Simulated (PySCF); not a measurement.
## Ionisation energy of Np⁵⁶⁺ by level of theory

Np⁵⁶⁺ [Kr] 4d1 (2D) → Np⁵⁷⁺ [Kr] (1S), as a difference of total energies. All numbers are calculated (PySCF 2.14, scalar relativity by spin-free X2C-1e, in an uncontracted even-tempered set (18 s from 8 bohr⁻², ratio 2.5; 14 p from 10 bohr⁻², ratio 2.5; 8 d from 10 bohr⁻², ratio 2.5; 4 f from 42 bohr⁻², ratio 2.7; 3 g from 63 bohr⁻², ratio 2.7)). Correlated levels: outer shells: [Ar] 3d10 frozen; virtual orbitals above 40 to 60 times the deepest correlated orbital energy dropped. The calculations carry no spin-orbit coupling.

```
                method  ionisation energy (eV)
                   UHF                  3375.9
                B2PLYP                  3377.9
                  TPSS                  3379.0
    MP2 (outer shells)                  3375.7
SCS-MP2 (outer shells)                  3375.7
```

Breit and QED terms and the two-electron picture change are absent.

The reference lies between the lowest fine-structure levels, while these numbers refer to the centres of the terms.

For comparison: 3413 ± 5 eV (theoretical estimate listed by NIST; NIST Atomic Spectra Database, ionization energies).
